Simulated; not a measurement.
Reactions of CH$_{2}$ClFTe, SMILES `FC(Cl)[TeH]`.

Gas-phase electronic energies from the program, PBE0-D4/def2-TZVP geometries. CCSD(T)/CBS is the MP2 limit (def2-TZVPP, def2-QZVPP) plus CCSD(T) − MP2 in def2-TZVPP, frozen cores. This one scheme is used for every species. Functionals use def2-TZVPP. def2 core potentials past Kr. For As, Ga, Sb, Se, Te outer-core shells are correlated without core-valence functions, which leaves a few kJ/mol of doubt a bond. Scalar relativity is left out up to krypton. Each species was taken in one conformer, which may not be the lowest.

```csv
reaction,PBE0-D4 (kJ/mol),ωB97X-V (kJ/mol),CCSD/CBS(def2) (kJ/mol),CCSD(T)/CBS(def2) (kJ/mol)
`FC(Cl)[TeH]` + H–F → `FC(F)Cl` + H₂Te,-12,-20,0,4
`FC(Cl)[TeH]` + `O[SiH2][SiH2][SeH]` → `[SeH][SiH2][TeH]` + `O[SiH2]C(F)Cl`,-99,-103,-107,-104
`FC(Cl)[TeH]` + `C#CS` → `SC#C[TeH]` + `FCCl`,-42,-38,-36,-35
`FC(Cl)[TeH]` + `[BH2][SbH][SiH3]` → `[BH2][SbH][TeH]` + `FC([SiH3])Cl`,-72,-75,-78,-75
`FC(Cl)[TeH]` + `B1CS1` → `[TeH]B1CS1` + `FCCl`,-120,-112,-115,-115
`FC(Cl)[TeH]` + `N[AsH2]` → `N[AsH][TeH]` + `FCCl`,-127,-116,-120,-119
`FC(Cl)[TeH]` + PH₃ → `P[TeH]` + `FCCl`,-90,-84,-87,-84
`FC(Cl)[TeH]` + `[SiH3]C=S` → `[SiH3][TeH]` + `FC(Cl)C=S`,-106,-101,-98,-97
`FC(Cl)[TeH]` + `CC(O)[SeH]` → `CC([SeH])[TeH]` + `OC(F)Cl`,-70,-66,-68,-69
`FC(Cl)[TeH]` + `[CH3][GaH][CH3]` → `[CH3][Ga]([CH3])[TeH]` + `FCCl`,-189,-181,-189,-186
```

Largest T1 diagnostic: 0.016, for `B1CS1`.

Wall-clock times of runs on species here (2 to 11 atoms): PBE0-D4/def2-TZVPP single point (27 runs), 0.15 to 8.5 s each; PBE0-D4/def2-TZVP vibrational analysis (24 runs), 1.2 s to 4.3 min each. They ran on 2 to 4 threads of various AMD EPYC, Arm Neoverse and Intel Xeon processors (where recorded). Some hosts were shared, so the times are rough. The program was a development build.
